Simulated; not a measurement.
Species: (NH2GeO1.5)8 cube (charge 0, multiplicity 1).

Method: PBE-D3(BJ)/def2-SVP. No frequencies were computed at this level.

Input:
```yaml
crystal:
  periodic: [false, false, false]
  atoms:
    - { symbol: Ge, position_ang: [2.316994, 0.028789, 1.692957] }
    - { symbol: Ge, position_ang: [0.020318, 2.353912, 1.651841] }
    - { symbol: Ge, position_ang: [-2.291344, -0.002824, 1.633896] }
    - { symbol: Ge, position_ang: [0.023428, -2.341364, 1.623909] }
    - { symbol: Ge, position_ang: [2.386639, 0.013016, -1.612075] }
    - { symbol: Ge, position_ang: [0.106792, 2.360464, -1.622569] }
    - { symbol: Ge, position_ang: [-2.241882, 0.048025, -1.650496] }
    - { symbol: Ge, position_ang: [0.088789, -2.313738, -1.644729] }
    - { symbol: O, position_ang: [1.414724, 1.444073, 2.07719] }
    - { symbol: O, position_ang: [1.397548, -1.407429, 2.038335] }
    - { symbol: O, position_ang: [2.840826, 0.001426, 0.062362] }
    - { symbol: O, position_ang: [-1.409677, 1.424116, 1.995387] }
    - { symbol: O, position_ang: [0.034365, 2.878867, 0.015052] }
    - { symbol: O, position_ang: [-1.430994, -1.446581, 1.978356] }
    - { symbol: O, position_ang: [-2.806264, 0.006567, -0.031493] }
    - { symbol: O, position_ang: [0.026128, -2.864136, -0.015589] }
    - { symbol: O, position_ang: [1.513005, 1.44572, -1.993998] }
    - { symbol: O, position_ang: [1.508098, -1.410889, -2.00741] }
    - { symbol: O, position_ang: [-1.324692, 1.453364, -2.013078] }
    - { symbol: O, position_ang: [-1.335613, -1.393537, -2.011053] }
    - { symbol: N, position_ang: [3.794775, 0.07249, 2.710293] }
    - { symbol: H, position_ang: [4.262202, -0.821628, 2.800792] }
    - { symbol: H, position_ang: [3.638553, 0.450646, 3.636818] }
    - { symbol: N, position_ang: [0.045463, 3.835247, 2.662465] }
    - { symbol: H, position_ang: [-0.137785, 3.67467, 3.645287] }
    - { symbol: H, position_ang: [-0.568198, 4.570133, 2.33314] }
    - { symbol: N, position_ang: [-3.722168, 0.002534, 2.72238] }
    - { symbol: H, position_ang: [-4.315134, -0.812267, 2.621297] }
    - { symbol: H, position_ang: [-4.300448, 0.828332, 2.624869] }
    - { symbol: N, position_ang: [0.089866, -3.827562, 2.628631] }
    - { symbol: H, position_ang: [-0.510172, -4.572869, 2.297634] }
    - { symbol: H, position_ang: [-0.100366, -3.67236, 3.611063] }
    - { symbol: N, position_ang: [3.831996, 0.018034, -2.675378] }
    - { symbol: H, position_ang: [4.426709, -0.794044, -2.559548] }
    - { symbol: H, position_ang: [4.403318, 0.848716, -2.57409] }
    - { symbol: N, position_ang: [0.194545, 3.846817, -2.622524] }
    - { symbol: H, position_ang: [-0.631042, 4.431332, -2.578654] }
    - { symbol: H, position_ang: [0.419027, 3.67458, -3.594796] }
    - { symbol: N, position_ang: [-3.710102, 0.137104, -2.684828] }
    - { symbol: H, position_ang: [-4.355131, -0.632186, -2.554193] }
    - { symbol: H, position_ang: [-3.509954, 0.221598, -3.673631] }
    - { symbol: N, position_ang: [0.166972, -3.786114, -2.667408] }
    - { symbol: H, position_ang: [0.410946, -3.603879, -3.632796] }
    - { symbol: H, position_ang: [-0.660861, -4.367864, -2.643616] }
basis:
  gaussian: { orbitals: def2-svp }
hamiltonian:
  xc: pbe
  dispersion: d3bj
relax:
  max_steps: 150
  f_tol: 0.02
scf:
  lower_state_search: "off"
```

Output:

```
[...]
mean field -488719.94380240 eV, -17960.1266684622 hartree, gradient 2.4e-6 eV, S^2 0.000000; 0 other end points of the search recorded, 0 dependent functions left out
reference -488719.94389387 eV, -17960.1266718239 hartree; 212, 212 occupied and 404, 404 virtual orbitals, 6828 factors
relax step  32: F+E_penalty+E_count = -488721.85243119 eV  Δ(F+E_penalty+E_count) = -5.283e-4 eV  max|allowed force component| = 7.694e-3 eV/Å  Δτ_max = 0.0304 Å  (22 SCF iters, accepted)
these checks for a lower state are left out or cut short: stability, starts, cluster_reference, orbital_swaps, neighbouring_geometries, increment
6828 factors; their error is unknown
mean field -488719.94434419 eV, -17960.1266883727 hartree, gradient 2.7e-6 eV, S^2 0.000000; 0 other end points of the search recorded, 0 dependent functions left out
reference -488719.94443569 eV, -17960.1266917352 hartree; 212, 212 occupied and 404, 404 virtual orbitals, 6828 factors
relax step  33: F+E_penalty+E_count = -488721.85323936 eV  Δ(F+E_penalty+E_count) = -8.082e-4 eV  max|allowed force component| = 1.116e-1 eV/Å  Δτ_max = 0.0975 Å  (20 SCF iters, accepted)
these checks for a lower state are left out or cut short: stability, starts, cluster_reference, orbital_swaps, neighbouring_geometries, increment
6828 factors; their error is unknown
mean field evaluation 256: about -488720.3395 eV, gradient 1.7e0 eV
mean field -488719.94518827 eV, -17960.1267193923 hartree, gradient 2.4e-6 eV, S^2 0.000000; 0 other end points of the search recorded, 0 dependent functions left out
reference -488719.94527977 eV, -17960.1267227548 hartree; 212, 212 occupied and 404, 404 virtual orbitals, 6828 factors
relax step  34: F+E_penalty+E_count = -488721.85382039 eV  Δ(F+E_penalty+E_count) = -5.810e-4 eV  max|allowed force component| = 9.369e-2 eV/Å  Δτ_max = 0.0403 Å  (21 SCF iters, accepted)
these checks for a lower state are left out or cut short: stability, starts, cluster_reference, orbital_swaps, neighbouring_geometries, increment
6828 factors; their error is unknown
mean field -488719.94599550 eV, -17960.1267490573 hartree, gradient 2.4e-6 eV, S^2 0.000000; 0 other end points of the search recorded, 0 dependent functions left out
reference -488719.94608700 eV, -17960.1267524198 hartree; 212, 212 occupied and 404, 404 virtual orbitals, 6828 factors
relax step  35: F+E_penalty+E_count = -488721.85445472 eV  Δ(F+E_penalty+E_count) = -6.343e-4 eV  max|allowed force component| = 4.705e-2 eV/Å  Δτ_max = 0.0389 Å  (21 SCF iters, accepted)
these checks for a lower state are left out or cut short: stability, starts, cluster_reference, orbital_swaps, neighbouring_geometries, increment
6828 factors; their error is unknown
mean field -488719.94635559 eV, -17960.1267622904 hartree, gradient 2.5e-6 eV, S^2 0.000000; 0 other end points of the search recorded, 0 dependent functions left out
reference -488719.94644715 eV, -17960.1267656550 hartree; 212, 212 occupied and 404, 404 virtual orbitals, 6828 factors
relax step  36: F+E_penalty+E_count = -488721.85494744 eV  Δ(F+E_penalty+E_count) = -4.927e-4 eV  max|allowed force component| = 1.034e-1 eV/Å  Δτ_max = 0.0719 Å  (21 SCF iters, accepted)
these checks for a lower state are left out or cut short: stability, starts, cluster_reference, orbital_swaps, neighbouring_geometries, increment
6828 factors; their error is unknown
mean field -488719.94673388 eV, -17960.1267761922 hartree, gradient 2.4e-6 eV, S^2 0.000000; 0 other end points of the search recorded, 0 dependent functions left out
reference -488719.94682544 eV, -17960.1267795570 hartree; 212, 212 occupied and 404, 404 virtual orbitals, 6828 factors
relax step  37: F+E_penalty+E_count = -488721.85535203 eV  Δ(F+E_penalty+E_count) = -4.046e-4 eV  max|allowed force component| = 7.149e-2 eV/Å  Δτ_max = 0.0357 Å  (21 SCF iters, accepted)
these checks for a lower state are left out or cut short: stability, starts, cluster_reference, orbital_swaps, neighbouring_geometries, increment
6828 factors; their error is unknown
mean field evaluation 288: about -488719.9471 eV, gradient 1.7e-3 eV
mean field -488719.94711775 eV, -17960.1267902993 hartree, gradient 2.4e-6 eV, S^2 0.000000; 0 other end points of the search recorded, 0 dependent functions left out
reference -488719.94720933 eV, -17960.1267936649 hartree; 212, 212 occupied and 404, 404 virtual orbitals, 6828 factors
relax step  38: F+E_penalty+E_count = -488721.85576098 eV  Δ(F+E_penalty+E_count) = -4.090e-4 eV  max|allowed force component| = 7.473e-2 eV/Å  Δτ_max = 0.0482 Å  (21 SCF iters, accepted)
these checks for a lower state are left out or cut short: stability, starts, cluster_reference, orbital_swaps, neighbouring_geometries, increment
6828 factors; their error is unknown
mean field -488719.94742407 eV, -17960.1268015565 hartree, gradient 2.4e-6 eV, S^2 0.000000; 0 other end points of the search recorded, 0 dependent functions left out
reference -488719.94751569 eV, -17960.1268049233 hartree; 212, 212 occupied and 404, 404 virtual orbitals, 6828 factors
relax step  39: F+E_penalty+E_count = -488721.85606684 eV  Δ(F+E_penalty+E_count) = -3.059e-4 eV  max|allowed force component| = 6.786e-2 eV/Å  Δτ_max = 0.0482 Å  (21 SCF iters, accepted)
these checks for a lower state are left out or cut short: stability, starts, cluster_reference, orbital_swaps, neighbouring_geometries, increment
6828 factors; their error is unknown
mean field -488719.94768501 eV, -17960.1268111456 hartree, gradient 2.4e-6 eV, S^2 0.000000; 0 other end points of the search recorded, 0 dependent functions left out
reference -488719.94777665 eV, -17960.1268145135 hartree; 212, 212 occupied and 404, 404 virtual orbitals, 6828 factors
relax step  40: F+E_penalty+E_count = -488721.85628552 eV  Δ(F+E_penalty+E_count) = -2.187e-4 eV  max|allowed force component| = 6.304e-2 eV/Å  Δτ_max = 0.0328 Å  (21 SCF iters, accepted)
these checks for a lower state are left out or cut short: stability, starts, cluster_reference, orbital_swaps, neighbouring_geometries, increment
6828 factors; their error is unknown
mean field -488719.94790054 eV, -17960.1268190663 hartree, gradient 2.4e-6 eV, S^2 0.000000; 0 other end points of the search recorded, 0 dependent functions left out
reference -488719.94799222 eV, -17960.1268224356 hartree; 212, 212 occupied and 404, 404 virtual orbitals, 6828 factors
relax step  41: F+E_penalty+E_count = -488721.85647881 eV  Δ(F+E_penalty+E_count) = -1.933e-4 eV  max|allowed force component| = 5.983e-2 eV/Å  Δτ_max = 0.0309 Å  (21 SCF iters, accepted)
these checks for a lower state are left out or cut short: stability, starts, cluster_reference, orbital_swaps, neighbouring_geometries, increment
6828 factors; their error is unknown
mean field -488719.94811330 eV, -17960.1268268849 hartree, gradient 2.4e-6 eV, S^2 0.000000; 0 other end points of the search recorded, 0 dependent functions left out
reference -488719.94820501 eV, -17960.1268302554 hartree; 212, 212 occupied and 404, 404 virtual orbitals, 6828 factors
relax step  42: F+E_penalty+E_count = -488721.85671080 eV  Δ(F+E_penalty+E_count) = -2.320e-4 eV  max|allowed force component| = 3.244e-2 eV/Å  Δτ_max = 0.0319 Å  (21 SCF iters, accepted)
these checks for a lower state are left out or cut short: stability, starts, cluster_reference, orbital_swaps, neighbouring_geometries, increment
6828 factors; their error is unknown
mean field evaluation 320: about -488720.3536 eV, gradient 2.1e-2 eV
mean field -488719.94820571 eV, -17960.1268302811 hartree, gradient 2.4e-6 eV, S^2 0.000000; 0 other end points of the search recorded, 0 dependent functions left out
reference -488719.94829749 eV, -17960.1268336538 hartree; 212, 212 occupied and 404, 404 virtual orbitals, 6828 factors
relax step  43: F+E_penalty+E_count = -488721.85685669 eV  Δ(F+E_penalty+E_count) = -1.459e-4 eV  max|allowed force component| = 5.023e-2 eV/Å  Δτ_max = 0.0454 Å  (21 SCF iters, accepted)
these checks for a lower state are left out or cut short: stability, starts, cluster_reference, orbital_swaps, neighbouring_geometries, increment
6828 factors; their error is unknown
mean field -488719.94828982 eV, -17960.1268333719 hartree, gradient 1.0e-6 eV, S^2 0.000000; 0 other end points of the search recorded, 0 dependent functions left out
reference -488719.94838159 eV, -17960.1268367444 hartree; 212, 212 occupied and 404, 404 virtual orbitals, 6828 factors
relax step  44: F+E_penalty+E_count = -488721.85695647 eV  Δ(F+E_penalty+E_count) = -9.978e-5 eV  max|allowed force component| = 3.155e-2 eV/Å  Δτ_max = 0.0075 Å  (15 SCF iters, accepted)
these checks for a lower state are left out or cut short: stability, starts, cluster_reference, orbital_swaps, neighbouring_geometries, increment
6828 factors; their error is unknown
mean field -488719.94836165 eV, -17960.1268360116 hartree, gradient 2.4e-6 eV, S^2 0.000000; 0 other end points of the search recorded, 0 dependent functions left out
reference -488719.94845342 eV, -17960.1268393842 hartree; 212, 212 occupied and 404, 404 virtual orbitals, 6828 factors
relax step  45: F+E_penalty+E_count = -488721.85705784 eV  Δ(F+E_penalty+E_count) = -1.014e-4 eV  max|allowed force component| = 1.485e-2 eV/Å  Δτ_max = 0.0204 Å  (22 SCF iters, accepted)
Total energy: -488721.85714961 eV, -17960.1969826756 hartree
Atom 0 at     2.302565     0.047936     1.666178 Å, force    -0.001008    -0.001067    -0.000429 eV/Å
Atom 1 at    -0.047124     2.310001     1.710453 Å, force     0.001315    -0.000438    -0.000712 eV/Å
Atom 2 at    -2.320083    -0.049973     1.649013 Å, force     0.000603     0.000199     0.000136 eV/Å
Atom 3 at     0.035273    -2.329497     1.620413 Å, force    -0.001109    -0.000625     0.001198 eV/Å
Atom 4 at     2.370544     0.037307    -1.612037 Å, force     0.000298    -0.001061    -0.000798 eV/Å
Atom 5 at     0.079295     2.355934    -1.566939 Å, force    -0.000711    -0.000897    -0.000856 eV/Å
Atom 6 at    -2.236749     0.035628    -1.638414 Å, force    -0.000805    -0.000461    -0.000566 eV/Å
Atom 7 at     0.092715    -2.304781    -1.651959 Å, force    -0.000639     0.000763     0.000845 eV/Å
Atom 8 at     1.614576     1.685250     1.664252 Å, force    -0.000037     0.001053     0.001090 eV/Å
Atom 9 at     1.076659    -1.075031     2.319520 Å, force     0.000205     0.000538    -0.000391 eV/Å
Atom 10 at     2.755838    -0.511095     0.044044 Å, force     0.000244     0.000825     0.000084 eV/Å
Atom 11 at    -1.231666     1.159812     2.363934 Å, force    -0.000711    -0.000422     0.000273 eV/Å
Atom 12 at    -0.534278     2.754872     0.049504 Å, force    -0.000627    -0.001183     0.001299 eV/Å
Atom 13 at    -1.632086    -1.684851     1.580030 Å, force     0.001598     0.000866    -0.001058 eV/Å
Atom 14 at    -2.787079     0.454753    -0.002284 Å, force    -0.000761    -0.001352    -0.000037 eV/Å
Atom 15 at     0.520007    -2.839213    -0.011525 Å, force     0.000376    -0.000075    -0.000800 eV/Å
Atom 16 at     1.727281     1.691224    -1.538949 Å, force    -0.000383     0.000698     0.000788 eV/Å
Atom 17 at     1.232717    -1.121034    -2.329476 Å, force     0.000351     0.000393     0.000346 eV/Å
Atom 18 at    -1.021956     1.152794    -2.297248 Å, force     0.000718     0.000796     0.000605 eV/Å
Atom 19 at    -1.557158    -1.620174    -1.637462 Å, force     0.000354     0.000310    -0.000684 eV/Å
Atom 20 at     3.821164     0.141541     2.670769 Å, force    -0.000640    -0.000435     0.001322 eV/Å
Atom 21 at     4.236553    -0.787084     2.812792 Å, force    -0.000326     0.000921    -0.000476 eV/Å
Atom 22 at     3.620760     0.544486     3.594287 Å, force     0.000604    -0.000544    -0.001018 eV/Å
Atom 23 at    -0.036963     3.721563     2.864545 Å, force     0.003691     0.014853    -0.005941 eV/Å
Atom 24 at    -0.970443     4.142202     2.945723 Å, force     0.006701    -0.002370     0.000585 eV/Å
Atom 25 at     0.613556     4.452528     2.550718 Å, force    -0.009843    -0.011501     0.005244 eV/Å
Atom 26 at    -3.752919    -0.130885     2.777285 Å, force    -0.011126     0.001776    -0.005486 eV/Å
Atom 27 at    -4.464972    -0.785012     2.430522 Å, force     0.005997     0.006705     0.004518 eV/Å
Atom 28 at    -4.195136     0.790651     2.879570 Å, force     0.005224    -0.007564     0.000220 eV/Å
Atom 29 at     0.191439    -3.825942     2.651815 Å, force     0.000071     0.000022     0.000413 eV/Å
Atom 30 at    -0.260928    -4.629760     2.200519 Å, force    -0.000171     0.000059     0.000064 eV/Å
Atom 31 at    -0.237625    -3.695344     3.575646 Å, force    -0.000045    -0.000167    -0.000373 eV/Å
Atom 32 at     3.815673     0.089441    -2.722017 Å, force     0.000172     0.000229     0.000074 eV/Å
Atom 33 at     4.258090    -0.834641    -2.795846 Å, force    -0.000098    -0.000002    -0.000051 eV/Å
Atom 34 at     4.522064     0.752951    -2.381397 Å, force     0.000094    -0.000062    -0.000023 eV/Å
Atom 35 at     0.189448     3.905228    -2.522968 Å, force    -0.000649    -0.000127    -0.000322 eV/Å
Atom 36 at    -0.739414     4.300373    -2.712241 Å, force     0.000786    -0.000442     0.000049 eV/Å
Atom 37 at     0.656016     3.742722    -3.423554 Å, force    -0.000191     0.000091     0.000470 eV/Å
Atom 38 at    -3.709368     0.190362    -2.709555 Å, force    -0.000040    -0.000694    -0.000245 eV/Å
Atom 39 at    -4.447330    -0.465122    -2.425828 Å, force     0.000512     0.000418    -0.000139 eV/Å
Atom 40 at    -3.475978    -0.003727    -3.690809 Å, force    -0.000291    -0.000067     0.000636 eV/Å
Atom 41 at     0.240979    -3.779366    -2.717402 Å, force     0.000241     0.000119     0.000239 eV/Å
Atom 42 at     0.183058    -3.521089    -3.709755 Å, force    -0.000089    -0.000124    -0.000199 eV/Å
Atom 43 at    -0.496820    -4.466640    -2.523865 Å, force     0.000145     0.000047     0.000104 eV/Å
Dipole moment:    -0.532876    -0.211027    -0.264091 e Å
Checks for a lower state left out: stability, starts, cluster_reference, orbital_swaps, neighbouring_geometries, increment
```

Cost: about 90 core-minutes (a rough figure).
